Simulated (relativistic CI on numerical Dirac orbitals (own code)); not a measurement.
# At15+: computed level list

These numbers are calculated, not measured: Dirac-Coulomb-Breit CI, separate exchange-only KLI orbitals for each configuration, model QED (radiative potential, 1s self-energy scaled to tabulated hydrogen-like ionisation energies), unscaled Slater integrals (own radial code, finite nucleus).

Configurations in the expansion (outside the closed core [Kr] 4d10): 4f14 5s2 5p6 5d2, 4f14 5s2 5p6 5d 5f, 4f14 5s2 5p5 5d3, 4f14 5s2 5p6 5d 6s, 4f14 5s2 5p6 5f2, 4f14 5s2 5p6 5d 6p, 4f14 5s2 5p6 5d 5g, 4f14 5s2 5p6 6s2, 4f14 5s 5p6 5d3, 4f14 5s2 5p5 5d2 5f, 4f14 5s2 5p6 5f 6s, 4f14 5s2 5p6 6s 6p, 4f14 5s2 5p6 5d 6d, 4f14 5s2 5p6 5f 6p, 4f14 5s2 5p6 6p2, 4f14 5s2 5p6 5g2, 4f14 5s2 5p5 5d2 5g, 4f14 5s 5p6 5d2 5f, 4f14 5s2 5p5 5d2 6s, 4f14 5s2 5p6 5d 7s, 4f14 5s2 5p6 5g 6s, 4f14 5s2 5p6 5d 6f, 4f14 5s2 5p6 5d 7p, 4f14 5s2 5p6 5f 5g, 4f14 5s2 5p5 5d2 6p, 4f14 5s2 5p6 5g 6p, 4f13 5s2 5p6 5d3, 4f14 5s2 5p6 5d 7d, 4f14 5p6 5d4, 4f14 5p5 5d5. Double excitations out of closed p, d and f shells are left out; levels of such configurations are missing from the list, as are those of other unlisted configurations, and high levels can miss mixing partners. Some configurations lack a partner that the ground configuration has and come out too high, among them 4f14 5s2 5p5 5d2 5f, 4f14 5s2 5p5 5d2 5g, 4f14 5s 5p6 5d2 5f, 4f14 5s2 5p5 5d2 6s, 4f14 5s2 5p5 5d2 6p.

The lowest level is 4f14 5s2 5p6 5d2 3F_2, with 79 % of that term; Hund's rules for 4f14 5s2 5p6 5d2 give 3F with J = 2, in agreement.

```
No.       Configuration  Term  J   E (eV)    %         Next component (%)         jj configuration (%)
  1    4f14 5s2 5p6 5d2    3F  2   0.0000   79                      18 1D                 5d3/2^2 (97)
  2    4f14 5s2 5p6 5d2    3P  0   3.7406   81                      18 1S                 5d3/2^2 (93)
  3    4f14 5s2 5p6 5d2    3F  3   4.8961   99   1 4f14 5s2 5p5 5d2 5f 3F             5d3/2 5d5/2 (99)
  4    4f14 5s2 5p6 5d2    3P  2   6.7952   48                      36 1D             5d3/2 5d5/2 (97)
  5    4f14 5s2 5p6 5d2    3F  4   7.1392   50                      49 1G             5d3/2 5d5/2 (89)
  6    4f14 5s2 5p6 5d2    3P  1   7.3527   99   1 4f14 5s2 5p5 5d2 5f 3P             5d3/2 5d5/2 (99)
  7    4f14 5s2 5p6 5d2    1G  4  11.5266   50                      49 3F                 5d5/2^2 (89)
  8    4f14 5s2 5p6 5d2    3P  2  12.6288   49                      46 1D                 5d5/2^2 (99)
  9    4f14 5s2 5p6 5d2    1S  0  17.7632   81                      18 3P                 5d5/2^2 (93)
 10  4f14 5s2 5p6 5d 6s    3D  1  73.0070   99   1 4f14 5s2 5p5 5d2 6p 3D                5d3/2 6s (99)
 11  4f14 5s2 5p6 5d 6s    3D  2  73.4304   69                      30 1D                5d3/2 6s (98)
 12    4f14 5s2 5p5 5d3   5F°  2  75.2867   30                     21 3D°         5p3/2^3 5d3/2^3 (84)
 13    4f14 5s2 5p5 5d3   5D°  1  75.7749   42                     24 5F°         5p3/2^3 5d3/2^3 (78)
 14    4f14 5s2 5p5 5d3   5D°  0  76.7437   79                     20 3P°         5p3/2^3 5d3/2^3 (73)
 15    4f14 5s2 5p5 5d3   5F°  3  77.4503   36                     21 5G°         5p3/2^3 5d3/2^3 (51)
 16  4f14 5s2 5p6 5d 6s    3D  3  78.5850   99   1 4f14 5s2 5p5 5d2 6p 3D                5d5/2 6s (99)
 17    4f14 5s2 5p5 5d3   5D°  3  79.0393   32                     23 3D°   5p3/2^3 5d3/2^2 5d5/2 (53)
 18    4f14 5s2 5p5 5d3   5S°  2  79.3606   44                     18 5P°   5p3/2^3 5d3/2^2 5d5/2 (84)
 19  4f14 5s2 5p6 5d 6s    1D  2  79.4380   69                      30 3D                5d5/2 6s (98)
 20    4f14 5s2 5p5 5d3   5F°  4  79.5232   41                     29 5G°   5p3/2^3 5d3/2^2 5d5/2 (80)
 21    4f14 5s2 5p5 5d3   3F°  2  80.6323   43                     32 5D°   5p3/2^3 5d3/2^2 5d5/2 (89)
 22    4f14 5s2 5p5 5d3   5G°  5  81.1342   36                     24 5F°   5p3/2^3 5d3/2^2 5d5/2 (75)
 23    4f14 5s2 5p5 5d3   3D°  1  81.1462   38                     38 5D°   5p3/2^3 5d3/2^2 5d5/2 (88)
 24    4f14 5s2 5p5 5d3   3F°  4  81.6192   31                     31 5D°   5p3/2^3 5d3/2^2 5d5/2 (83)
 25    4f14 5s2 5p5 5d3   3G°  3  81.6538   44                     32 3F°   5p3/2^3 5d3/2^2 5d5/2 (88)
 26    4f14 5s2 5p5 5d3   3H°  6  82.1595   44                     33 5G°   5p3/2^3 5d3/2^2 5d5/2 (86)
 27    4f14 5s2 5p5 5d3   3P°  0  82.6352   55                     29 1S°   5p3/2^3 5d3/2^2 5d5/2 (70)
 28    4f14 5s2 5p5 5d3   3G°  4  83.1969   29                     18 5D°   5p3/2^3 5d3/2^2 5d5/2 (76)
 29    4f14 5s2 5p5 5d3   3G°  3  83.7238   22                     20 5D°   5p3/2^3 5d3/2^2 5d5/2 (83)
 30    4f14 5s2 5p5 5d3   3S°  1  83.8927   34                     31 3P°   5p3/2^3 5d3/2^2 5d5/2 (85)
 31    4f14 5s2 5p5 5d3   3D°  2  83.9031   26                     22 1D°   5p3/2^3 5d3/2^2 5d5/2 (78)
 32    4f14 5s2 5p5 5d3   3G°  4  85.0362   39                     16 3F°   5p3/2^3 5d3/2 5d5/2^2 (56)
 33    4f14 5s2 5p5 5d3   3D°  2  85.1982   31                     21 3P°   5p3/2^3 5d3/2 5d5/2^2 (81)
 34    4f14 5s2 5p5 5d3   3G°  5  85.3674   38                     26 5G°   5p3/2^3 5d3/2^2 5d5/2 (70)
 35    4f14 5s2 5p5 5d3   5D°  4  85.7608   33                     23 3G°   5p3/2^3 5d3/2^2 5d5/2 (50)
 36    4f14 5s2 5p5 5d3   5F°  5  85.8332   34                     22 3H°   5p3/2^3 5d3/2 5d5/2^2 (62)
 37    4f14 5s2 5p5 5d3   3G°  3  85.8457   54  26 4f14 5s2 5p6 5d 5f 3G°   5p3/2^3 5d3/2^2 5d5/2 (52)
 38    4f14 5s2 5p5 5d3   5G°  6  86.5402   49                     31 3I°   5p3/2^3 5d3/2 5d5/2^2 (76)
 39    4f14 5s2 5p5 5d3   3D°  2  86.6831   36                     18 3F°   5p3/2^3 5d3/2 5d5/2^2 (67)
 40    4f14 5s2 5p5 5d3   3D°  3  87.1380   21                     21 3G°   5p3/2^3 5d3/2 5d5/2^2 (84)
 41    4f14 5s2 5p5 5d3   3F°  2  87.5753   23                     21 3P°   5p3/2^3 5d3/2^2 5d5/2 (67)
 42    4f14 5s2 5p5 5d3   3D°  3  87.6550   51                     18 3F°   5p3/2^3 5d3/2 5d5/2^2 (76)
 43    4f14 5s2 5p5 5d3   3P°  1  87.7530   66                     12 5D°   5p3/2^3 5d3/2 5d5/2^2 (79)
 44    4f14 5s2 5p5 5d3   3H°  5  87.9035   38                     25 3G°   5p3/2^3 5d3/2 5d5/2^2 (85)
 45    4f14 5s2 5p5 5d3   3G°  4  88.0854   41                     21 3F°   5p3/2^3 5d3/2 5d5/2^2 (74)
 46    4f14 5s2 5p5 5d3   3I°  7  88.1383  100                             5p3/2^3 5d3/2 5d5/2^2 (100)
 47    4f14 5s2 5p5 5d3   3F°  2  88.3166   16                     15 1D°   5p3/2^3 5d3/2^2 5d5/2 (46)
 48    4f14 5s2 5p5 5d3   3F°  4  88.4304   64                     15 3G°   5p3/2^3 5d3/2 5d5/2^2 (76)
 49    4f14 5s2 5p5 5d3   5P°  3  88.9974   43                     39 3D°   5p3/2^3 5d3/2 5d5/2^2 (45)
 50    4f14 5s2 5p5 5d3   3G°  5  89.5408   56                      9 1H°   5p3/2^3 5d3/2 5d5/2^2 (71)
 51    4f14 5s2 5p5 5d3   3D°  1  89.7828   37  17 4f14 5s2 5p6 5d 5f 3D°   5p3/2^3 5d3/2^2 5d5/2 (47)
 52    4f14 5s2 5p5 5d3   3F°  3  90.0498   50                     21 3D°   5p3/2^3 5d3/2 5d5/2^2 (73)
 53    4f14 5s2 5p5 5d3   3P°  0  90.3250   76                     10 1S°   5p3/2^3 5d3/2 5d5/2^2 (69)
 54    4f14 5s2 5p5 5d3   3D°  1  90.3748   39                     24 3P°   5p3/2^3 5d3/2 5d5/2^2 (82)
 55    4f14 5s2 5p5 5d3   3H°  6  90.8547   68                     23 1I°   5p3/2^3 5d3/2 5d5/2^2 (97)
 56    4f14 5s2 5p5 5d3   1G°  4  90.9328   34                     26 3F°   5p3/2^3 5d3/2 5d5/2^2 (73)
 57    4f14 5s2 5p5 5d3   1D°  2  91.5168   43                     29 3F°   5p3/2^3 5d3/2 5d5/2^2 (87)
 58    4f14 5s2 5p5 5d3   3G°  4  91.8750   24                     23 3F°   5p3/2^3 5d3/2 5d5/2^2 (42)
 59    4f14 5s2 5p5 5d3   3D°  1  92.2558   49                     11 3S°   5p3/2^3 5d3/2^2 5d5/2 (50)
 60    4f14 5s2 5p5 5d3   3H°  6  92.2785   53                     17 5G°         5p3/2^3 5d5/2^3 (84)
 61    4f14 5s2 5p5 5d3   3D°  3  92.5414   25                     24 3F°         5p3/2^3 5d5/2^3 (53)
 62    4f14 5s2 5p5 5d3   1D°  2  93.3353   21                     17 3P°   5p3/2^3 5d3/2 5d5/2^2 (52)
 63  4f14 5s2 5p6 5d 5f   3H°  4  93.3975   34    32 4f14 5s2 5p5 5d3 3F°             5d3/2 5f5/2 (46)
 64  4f14 5s2 5p6 5d 5f   3F°  3  93.4927   32    22 4f14 5s2 5p5 5d3 3D°   5p3/2^3 5d3/2 5d5/2^2 (30)
 65    4f14 5s2 5p5 5d3   3G°  5  93.5455   40                     17 1H°         5p3/2^3 5d5/2^3 (68)
 66  4f14 5s2 5p6 5d 6p   3F°  2  93.7553   57                     17 1D°             5d3/2 6p1/2 (78)
 67    4f14 5s2 5p5 5d3   3P°  0  94.0385   70                     23 1S°         5p3/2^3 5d5/2^3 (74)
 68    4f14 5s2 5p5 5d3   3D°  2  94.0911   21                     18 3P°         5p3/2^3 5d5/2^3 (30)
 69    4f14 5s2 5p5 5d3   3F°  3  94.3169   19                     17 1F°   5p3/2^3 5d3/2 5d5/2^2 (48)
 70    4f14 5s2 5p5 5d3   3P°  1  94.4238   50                     14 3D°   5p3/2^3 5d3/2 5d5/2^2 (55)
```

Energies count from the lowest computed level; ° marks odd parity. Filled j subshells are mostly left out of the jj labels.

The mean weight of the leading LS term, summed over parents, in these 70 levels is 48 %, and that of the leading jj configuration (from the same eigenvectors) 74 %, so jj coupling describes them better and the LS labels are nominal.

At this charge transitions that keep the count of f electrons are usually good to a few per cent. Terms inside the open d or f shell come out 10 to 20 % too wide with unscaled integrals. Levels and lines within the n = 5 or 6 shells can be off by up to 10 % or somewhat more, and those that change n by about 2 %, since core polarisation is missing. Levels that differ in their count of f electrons can be misplaced by several ten thousand cm⁻¹, since the correlation energy of f electrons is missing or only estimated; rates across such gaps can be off by orders of magnitude.

LS names give the leading component of a level, which can be under half, so a name can repeat, a term be missing and a line seem to break the LS rules.

Run time: the calculation behind this took 6 s of wall time on one thread of Intel Xeon Platinum 8488C (Sapphire Rapids). The host was shared, so the time is rough.
